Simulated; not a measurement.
Species: U IV. Configuration: [Rn] 5f1.5 6d0.5 7p1 (fractional occupations, a model configuration).

Calculated with a radial shooting solver on a logarithmic mesh with Libxc functionals: scalar-relativistic Kohn-Sham, BLYP, spin-polarised, spherical densities, finite nucleus; open shells are filled with parallel spins first (spin-orbit coupling, left out, can overturn this in heavy ions); Fermi nuclear charge, rms radius 5.8571 fm.

Energy parts (hartree):
total: -27960.7664
kinetic: 32837.7793
electron-nucleus: -70626.5006
Hartree: 10299.6265
exchange-correlation: -471.6716

Orbitals (lengths in bohr, moments of r in powers of bohr):
| orbital | occ. | eigenvalue (hartree) | <r^4> |
|---|---|---|---|
| 1s up | 1 | -4261.542 | 1.961e-07 |
| 1s down | 1 | -4261.541 | 1.961e-07 |
| 2s up | 1 | -797.9302 | 0.00002685 |
| 2s down | 1 | -797.9295 | 0.00002685 |
| 2p up | 3 | -663.6727 | 0.00002440 |
| 2p down | 3 | -663.6720 | 0.00002440 |
| 3s up | 1 | -202.4156 | 0.0009469 |
| 3s down | 1 | -202.4097 | 0.0009469 |
| 3p up | 3 | -165.1215 | 0.001128 |
| 3p down | 3 | -165.1153 | 0.001128 |
| 3d up | 5 | -132.6301 | 0.0008710 |
| 3d down | 5 | -132.6251 | 0.0008710 |
| 4s up | 1 | -52.49658 | 0.01915 |
| 4s down | 1 | -52.49212 | 0.01915 |
| 4p up | 3 | -40.30492 | 0.02659 |
| 4p down | 3 | -40.30108 | 0.02658 |
| 4d up | 5 | -27.99471 | 0.03346 |
| 4d down | 5 | -27.99049 | 0.03344 |
| 4f up | 7 | -14.94812 | 0.03870 |
| 4f down | 7 | -14.94184 | 0.03865 |
| 5s up | 1 | -12.62940 | 0.3455 |
| 5s down | 1 | -12.60830 | 0.3445 |
| 5p up | 3 | -8.85392 | 0.5674 |
| 5p down | 3 | -8.82662 | 0.5652 |
| 5d up | 5 | -4.86228 | 1.151 |
| 5d down | 5 | -4.82823 | 1.146 |
| 5f up | 1.5 | -1.26453 | 7.822 |
| 5f down | 0 | -1.22512 | 7.944 |
| 6s up | 1 | -2.88625 | 7.433 |
| 6s down | 1 | -2.84591 | 7.478 |
| 6p up | 3 | -1.92015 | 15.86 |
| 6p down | 3 | -1.88394 | 16.03 |
| 6d up | 0.5 | -0.98569 | 62.52 |
| 6d down | 0 | -0.95596 | 62.70 |
| 7p up | 1 | -0.68933 | 347.4 |

The highest occupied level is 7p up at -18.758 eV. The configuration is held as typed, so some empty levels lie below it. The electron density at the nucleus is 6.769e+06 e/bohr^3 (large components only). Summed over all electrons, <r^2> = 65.33 bohr^2, which gives a Langevin (diamagnetic) susceptibility term of -51.7 x 10^-6 cm^3/mol.

Cost: the run behind this needed 0.34 s (wall time) on one thread (processor not recorded).
